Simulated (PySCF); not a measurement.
PySCF job for vinylidene fluoride cation (C₂H₂F₂), SMILES C=C(F)F (connectivity only; charge and spin as stated), charge +1, multiplicity 2, PBE/def2-TZVPD. Geometry: B3LYP-D3(BJ)/def2-SVP. The spin state was assumed, not searched.

```python
import numpy as np
from pyscf import gto, scf, dft, lo
from pyscf.data import radii
from pyscf.prop.polarizability import uks as pol

mol = gto.M(
    atom='''
    C     0.00000000    0.00000000    1.40797542
    C     0.00000000    0.00000000   -0.00924924
    F    -0.00000000    1.06550246   -0.68183467
    F     0.00000000   -1.06550246   -0.68183467
    H    -0.00000001   -0.95792285    1.94033348
    H     0.00000000    0.95792284    1.94033348
    ''',
    basis='def2-TZVPD',
    charge=1,
    spin=1,
    max_memory=1600,
    verbose=4,
)
mf = dft.UKS(mol, xc='pbe').density_fit(auxbasis='def2-universal-jkfit')
mf.grids.level = 3
mf.conv_tol = 1e-10
mf.max_cycle = 100
mf.kernel()
fine, coarse = mf.grids, dft.Grids(mol).set(level=1).build(with_non0tab=True)
for _ in range(3):  # follow internal instabilities
    mf.grids = coarse
    mo, _, stable, _ = mf.stability(return_status=True, nroots=4)
    mf.grids = fine
    if stable:
        break
    mf.kernel(mf.make_rdm1(mo, mf.mo_occ))
mf.analyze()

# [left out here: the lines that compute and print the populations, bond orders and multipoles]
```

It prints:

```
PySCF version 2.14.0

[INPUT] verbose = 4
[INPUT] num. atoms = 6
[INPUT] num. electrons = 31
[INPUT] charge = 1
[INPUT] spin (= nelec alpha-beta = 2S) = 1
[INPUT] symmetry False subgroup None
[INPUT] Mole.unit = angstrom
[INPUT] Symbol           X                Y                Z      unit          X                Y                Z       unit  Magmom
[INPUT]  1 C      0.000000000000   0.000000000000   1.407975420000 AA    0.000000000000   0.000000000000   2.660687933919 Bohr   0.0
[INPUT]  2 C      0.000000000000   0.000000000000  -0.009249240000 AA    0.000000000000   0.000000000000  -0.017478530460 Bohr   0.0
[INPUT]  3 F      0.000000000000   1.065502460000  -0.681834670000 AA    0.000000000000   2.013507834450  -1.288480788533 Bohr   0.0
[INPUT]  4 F      0.000000000000  -1.065502460000  -0.681834670000 AA    0.000000000000  -2.013507834450  -1.288480788533 Bohr   0.0
[INPUT]  5 H     -0.000000010000  -0.957922850000   1.940333480000 AA   -0.000000018897  -1.810211834963   3.666698867524 Bohr   0.0
[INPUT]  6 H      0.000000000000   0.957922840000   1.940333480000 AA    0.000000000000   1.810211816066   3.666698867524 Bohr   0.0

nuclear repulsion = 118.776169556188
number of shells = 64
number of NR pGTOs = 236
number of NR cGTOs = 172
basis = def2-TZVPD
ecp = {}


[settings echo left out]
init E= -277.403895514697
  alpha nocc = 16  HOMO = -0.260787587166885  LUMO = -0.0462153315613563
  beta  nocc = 15  HOMO = -0.423837041481853  LUMO = -0.260787587166892

WARN: HOMO -0.260787587166885 >= LUMO -0.260787587166892

cycle= 1 E= -276.453901884087  delta_E= 0.95  |g|= 0.471  |ddm|= 1.36
  alpha nocc = 16  HOMO = -0.578758793180807  LUMO = -0.365332845301296
  beta  nocc = 15  HOMO = -0.63074557426636  LUMO = -0.53403497376144
  HOMO = -0.578758793181  LUMO = -0.534034973761  gap/eV = 1.21700
cycle= 2 E= -276.190102060185  delta_E= 0.264  |g|= 1.03  |ddm|= 0.709
  alpha nocc = 16  HOMO = -0.554993969987496  LUMO = -0.315651135973244
  beta  nocc = 15  HOMO = -0.656050842001873  LUMO = -0.500736932278997
  HOMO = -0.554993969987  LUMO = -0.500736932279  gap/eV = 1.47641
cycle= 3 E= -276.534703771152  delta_E= -0.345  |g|= 0.0764  |ddm|= 0.451
  alpha nocc = 16  HOMO = -0.549331913338285  LUMO = -0.303697713102537
  beta  nocc = 15  HOMO = -0.645724657905237  LUMO = -0.490294816653055
  HOMO = -0.549331913338  LUMO = -0.490294816653  gap/eV = 1.60648
cycle= 4 E= -276.535777433592  delta_E= -0.00107  |g|= 0.0497  |ddm|= 0.0796
  alpha nocc = 16  HOMO = -0.546338440206608  LUMO = -0.302816342670564
  beta  nocc = 15  HOMO = -0.64609428749303  LUMO = -0.487402707889011
  HOMO = -0.546338440207  LUMO = -0.487402707889  gap/eV = 1.60372
cycle= 5 E= -276.536778914364  delta_E= -0.001  |g|= 0.0124  |ddm|= 0.0396
  alpha nocc = 16  HOMO = -0.548875174799882  LUMO = -0.304274306006182
  beta  nocc = 15  HOMO = -0.647620804602062  LUMO = -0.489087394497819
  HOMO = -0.5488751748  LUMO = -0.489087394498  gap/eV = 1.62691
cycle= 6 E= -276.536857371128  delta_E= -7.85e-05  |g|= 0.0023  |ddm|= 0.0104
  alpha nocc = 16  HOMO = -0.548416117880809  LUMO = -0.303703059437137
  beta  nocc = 15  HOMO = -0.647357257689978  LUMO = -0.488413764627616
  HOMO = -0.548416117881  LUMO = -0.488413764628  gap/eV = 1.63275
cycle= 7 E= -276.536859987446  delta_E= -2.62e-06  |g|= 0.00049  |ddm|= 0.0021
  alpha nocc = 16  HOMO = -0.548538868256504  LUMO = -0.30375114367347
  beta  nocc = 15  HOMO = -0.647413561411669  LUMO = -0.488464703053911
  HOMO = -0.548538868257  LUMO = -0.488464703054  gap/eV = 1.63470
cycle= 8 E= -276.536860129478  delta_E= -1.42e-07  |g|= 9.33e-05  |ddm|= 0.00071
  alpha nocc = 16  HOMO = -0.548538068756752  LUMO = -0.303745535189289
  beta  nocc = 15  HOMO = -0.647410317759917  LUMO = -0.488453940952603
  HOMO = -0.548538068757  LUMO = -0.488453940953  gap/eV = 1.63497
cycle= 9 E= -276.536860134956  delta_E= -5.48e-09  |g|= 2.41e-05  |ddm|= 0.000147
  alpha nocc = 16  HOMO = -0.548536503474256  LUMO = -0.303743009378604
  beta  nocc = 15  HOMO = -0.647408380101318  LUMO = -0.488452185879854
  HOMO = -0.548536503474  LUMO = -0.48845218588  gap/eV = 1.63498
cycle= 10 E= -276.536860135338  delta_E= -3.81e-10  |g|= 4.45e-06  |ddm|= 3.89e-05
  alpha nocc = 16  HOMO = -0.548536853175509  LUMO = -0.303743810913389
  beta  nocc = 15  HOMO = -0.647409168275113  LUMO = -0.488452896488422
  HOMO = -0.548536853176  LUMO = -0.488452896488  gap/eV = 1.63497
cycle= 11 E= -276.536860135345  delta_E= -7.62e-12  |g|= 2.66e-06  |ddm|= 5.97e-06
  alpha nocc = 16  HOMO = -0.548536914043172  LUMO = -0.303744141347686
  beta  nocc = 15  HOMO = -0.647408882863799  LUMO = -0.488453095509666
  HOMO = -0.548536914043  LUMO = -0.48845309551  gap/eV = 1.63496
Extra cycle  E= -276.536860135338  delta_E= 6.93e-12  |g|= 5.52e-06  |ddm|= 3.55e-06
converged SCF energy = -276.536860135338  <S^2> = 0.7522337  2S+1 = 2.0022325
tot grids = 25904
uhf_internal: lowest eigs of H = [1.0117611  1.04823843 1.0642765  1.07187078]
[...]
pop of  0 C 4dyz      0.00091 | 0.00094
pop of  0 C 4dz^2     0.00014 | 0.00010
pop of  0 C 4dxz      0.00025 | 0.00025
pop of  0 C 4dx2-y2    0.00005 | 0.00008
pop of  0 C 5dxy      0.00000 | 0.00000
pop of  0 C 5dyz      0.00046 | 0.00046
pop of  0 C 5dz^2     0.00046 | 0.00047
pop of  0 C 5dxz      0.00052 | 0.00027
pop of  0 C 5dx2-y2    0.00016 | 0.00017
pop of  0 C 4f-3      0.00020 | 0.00045
pop of  0 C 4f-2      0.00002 | 0.00002
pop of  0 C 4f-1      0.00011 | 0.00014
pop of  0 C 4f+0      0.00045 | 0.00050
pop of  0 C 4f+1      0.00013 | 0.00000
pop of  0 C 4f+2      0.00039 | 0.00040
pop of  0 C 4f+3      0.00002 | 0.00000
pop of  1 C 1s        0.99993 | 0.99993
pop of  1 C 2s        0.43228 | 0.43099
pop of  1 C 3s        0.00511 | 0.00515
pop of  1 C 4s        0.00096 | 0.00102
pop of  1 C 5s        0.00045 | 0.00046
pop of  1 C 6s        0.00016 | 0.00015
pop of  1 C 2px       0.47801 | 0.29116
pop of  1 C 2py       0.34093 | 0.34015
pop of  1 C 2pz       0.44895 | 0.45538
pop of  1 C 3px       0.00357 | 0.00300
pop of  1 C 3py       0.00587 | 0.00590
pop of  1 C 3pz       0.00512 | 0.00537
pop of  1 C 4px       0.00023 | 0.00020
pop of  1 C 4py       0.00153 | 0.00151
pop of  1 C 4pz       0.00102 | 0.00104
pop of  1 C 3dxy      0.00216 | 0.00232
pop of  1 C 3dyz      0.00110 | 0.00113
pop of  1 C 3dz^2     0.00216 | 0.00240
pop of  1 C 3dxz      0.00275 | 0.00033
pop of  1 C 3dx2-y2    0.00133 | 0.00133
pop of  1 C 4dxy      0.00033 | 0.00028
pop of  1 C 4dyz      0.00078 | 0.00080
pop of  1 C 4dz^2     0.00078 | 0.00075
pop of  1 C 4dxz      0.00026 | 0.00024
pop of  1 C 4dx2-y2    0.00014 | 0.00015
pop of  1 C 5dxy      0.00033 | 0.00031
pop of  1 C 5dyz      0.00038 | 0.00038
pop of  1 C 5dz^2     0.00055 | 0.00057
pop of  1 C 5dxz      0.00015 | 0.00016
pop of  1 C 5dx2-y2    0.00019 | 0.00020
pop of  1 C 4f-3      0.00031 | 0.00035
pop of  1 C 4f-2      0.00008 | 0.00009
pop of  1 C 4f-1      0.00025 | 0.00025
pop of  1 C 4f+0      0.00053 | 0.00062
pop of  1 C 4f+1      0.00015 | 0.00013
pop of  1 C 4f+2      0.00046 | 0.00047
pop of  1 C 4f+3      0.00025 | 0.00032
pop of  2 F 1s        0.99997 | 0.99998
pop of  2 F 2s        0.90136 | 0.90050
pop of  2 F 3s        0.00209 | 0.00207
pop of  2 F 4s        0.00029 | 0.00029
pop of  2 F 5s        0.00027 | 0.00028
pop of  2 F 6s        0.00026 | 0.00028
pop of  2 F 2px       0.91769 | 0.83948
pop of  2 F 2py       0.81946 | 0.82059
pop of  2 F 2pz       0.90181 | 0.90310
pop of  2 F 3px       0.00230 | 0.00165
pop of  2 F 3py       0.00176 | 0.00174
pop of  2 F 3pz       0.00215 | 0.00215
pop of  2 F 4px       0.00023 | 0.00024
pop of  2 F 4py       0.00022 | 0.00023
pop of  2 F 4pz       0.00026 | 0.00028
pop of  2 F 5px       0.00008 | 0.00006
pop of  2 F 5py       0.00021 | 0.00022
pop of  2 F 5pz       0.00027 | 0.00029
pop of  2 F 3dxy      0.00097 | 0.00098
pop of  2 F 3dyz      0.00259 | 0.00261
pop of  2 F 3dz^2     0.00089 | 0.00089
pop of  2 F 3dxz      0.00047 | 0.00049
pop of  2 F 3dx2-y2    0.00178 | 0.00178
pop of  2 F 4dxy      0.00014 | 0.00008
pop of  2 F 4dyz      0.00073 | 0.00073
pop of  2 F 4dz^2     0.00027 | 0.00026
pop of  2 F 4dxz      0.00011 | 0.00010
pop of  2 F 4dx2-y2    0.00055 | 0.00054
pop of  2 F 5dxy      0.00007 | 0.00005
pop of  2 F 5dyz      0.00019 | 0.00019
pop of  2 F 5dz^2     0.00015 | 0.00015
pop of  2 F 5dxz      0.00006 | 0.00002
pop of  2 F 5dx2-y2    0.00015 | 0.00015
pop of  2 F 4f-3      0.00004 | 0.00005
pop of  2 F 4f-2      0.00003 | 0.00003
pop of  2 F 4f-1      0.00005 | 0.00005
pop of  2 F 4f+0      0.00004 | 0.00004
pop of  2 F 4f+1      0.00000 | 0.00000
pop of  2 F 4f+2      0.00010 | 0.00010
pop of  2 F 4f+3      0.00003 | 0.00003
pop of  3 F 1s        0.99997 | 0.99998
pop of  3 F 2s        0.90136 | 0.90050
pop of  3 F 3s        0.00209 | 0.00207
pop of  3 F 4s        0.00029 | 0.00029
pop of  3 F 5s        0.00027 | 0.00028
pop of  3 F 6s        0.00026 | 0.00028
pop of  3 F 2px       0.91769 | 0.83948
pop of  3 F 2py       0.81946 | 0.82059
pop of  3 F 2pz       0.90181 | 0.90310
pop of  3 F 3px       0.00230 | 0.00165
pop of  3 F 3py       0.00176 | 0.00174
pop of  3 F 3pz       0.00215 | 0.00215
pop of  3 F 4px       0.00023 | 0.00024
pop of  3 F 4py       0.00022 | 0.00023
pop of  3 F 4pz       0.00026 | 0.00028
pop of  3 F 5px       0.00008 | 0.00006
pop of  3 F 5py       0.00021 | 0.00022
pop of  3 F 5pz       0.00027 | 0.00029
pop of  3 F 3dxy      0.00097 | 0.00098
pop of  3 F 3dyz      0.00259 | 0.00261
pop of  3 F 3dz^2     0.00089 | 0.00089
pop of  3 F 3dxz      0.00047 | 0.00049
pop of  3 F 3dx2-y2    0.00178 | 0.00178
pop of  3 F 4dxy      0.00014 | 0.00008
pop of  3 F 4dyz      0.00073 | 0.00073
pop of  3 F 4dz^2     0.00027 | 0.00026
pop of  3 F 4dxz      0.00011 | 0.00010
pop of  3 F 4dx2-y2    0.00055 | 0.00054
pop of  3 F 5dxy      0.00007 | 0.00005
pop of  3 F 5dyz      0.00019 | 0.00019
pop of  3 F 5dz^2     0.00015 | 0.00015
pop of  3 F 5dxz      0.00006 | 0.00002
pop of  3 F 5dx2-y2    0.00015 | 0.00015
pop of  3 F 4f-3      0.00004 | 0.00005
pop of  3 F 4f-2      0.00003 | 0.00003
pop of  3 F 4f-1      0.00005 | 0.00005
pop of  3 F 4f+0      0.00004 | 0.00004
pop of  3 F 4f+1      0.00000 | 0.00000
pop of  3 F 4f+2      0.00010 | 0.00010
pop of  3 F 4f+3      0.00003 | 0.00003
pop of  4 H 1s        0.36950 | 0.38957
pop of  4 H 2s        0.00356 | 0.00380
pop of  4 H 3s        0.00215 | 0.00206
pop of  4 H 2px       0.00008 | 0.00003
pop of  4 H 2py       0.00045 | 0.00048
pop of  4 H 2pz       0.00073 | 0.00070
pop of  4 H 3px       0.00023 | 0.00016
pop of  4 H 3py       0.00037 | 0.00041
pop of  4 H 3pz       0.00072 | 0.00073
pop of  5 H 1s        0.36950 | 0.38957
pop of  5 H 2s        0.00356 | 0.00380
pop of  5 H 3s        0.00215 | 0.00206
pop of  5 H 2px       0.00008 | 0.00003
pop of  5 H 2py       0.00045 | 0.00048
pop of  5 H 2pz       0.00073 | 0.00070
pop of  5 H 3px       0.00023 | 0.00016
pop of  5 H 3py       0.00037 | 0.00041
pop of  5 H 3pz       0.00072 | 0.00073
In total            16.00000 | 15.00000
 [note: PySCF takes these on meta-Lowdin orbitals]
 ** Mulliken atomic charges   ( Nelec_alpha | Nelec_beta ) **
charge of  0C =     -0.06832  (     3.38465      2.68367 )
charge of  1C =      0.70549  (     2.73953      2.55498 )
charge of  2F =     -0.04286  (     4.56011      4.48274 )
charge of  3F =     -0.04286  (     4.56011      4.48274 )
charge of  4H =      0.22427  (     0.37780      0.39793 )
charge of  5H =      0.22427  (     0.37780      0.39793 )

WARN: System has nonzero charge 1; the dipole moment is origin-dependent.
Location of origin: [0. 0. 0.]

Dipole moment(X, Y, Z, Debye): -0.00000,  0.00000,  3.36292
Mulliken charges [-0.3133  0.7152  0.0101  0.0101  0.2889  0.2889] spin [ 0.6421  0.2188  0.0729  0.0729 -0.0033 -0.0033]
lowdin charges [ 0.3577 -0.3339  0.3539  0.3539  0.1341  0.1341] spin [0.5408 0.2498 0.088  0.088  0.0167 0.0167]
meta_lowdin charges [-0.0683  0.7055 -0.0429 -0.0429  0.2243  0.2243] spin [ 0.701   0.1846  0.0774  0.0774 -0.0201 -0.0201]
bond order C1-C2: Mayer 1.321, Wiberg (Lowdin) 1.485
bond order C1-F3: Mayer 0.080, Wiberg (Lowdin) 0.354
bond order C2-F3: Mayer 1.250, Wiberg (Lowdin) 2.208
bond order C1-F4: Mayer 0.080, Wiberg (Lowdin) 0.354
bond order C2-F4: Mayer 1.250, Wiberg (Lowdin) 2.208
bond order F3-F4: Mayer 0.048, Wiberg (Lowdin) 0.416
bond order C1-H5: Mayer 0.893, Wiberg (Lowdin) 0.861
bond order C2-H5: Mayer 0.013, Wiberg (Lowdin) 0.188
bond order C1-H6: Mayer 0.893, Wiberg (Lowdin) 0.861
bond order C2-H6: Mayer 0.013, Wiberg (Lowdin) 0.188
bond order H5-H6: Mayer 0.014, Wiberg (Lowdin) 0.104
dipole / D [-0.      0.      3.3629] traceless quadrupole (Buckingham) / D A [[-4.9307  0.     -0.    ]
 [ 0.     -1.627  -0.    ]
 [-0.     -0.      6.5577]]
ESP charges [-0.1409  0.5926  0.0298  0.0298  0.2444  0.2444]
Isotropic polarizability 23.7505773372
Polarizability anisotropy 13.0538663981
```

Self-consistency was reached.
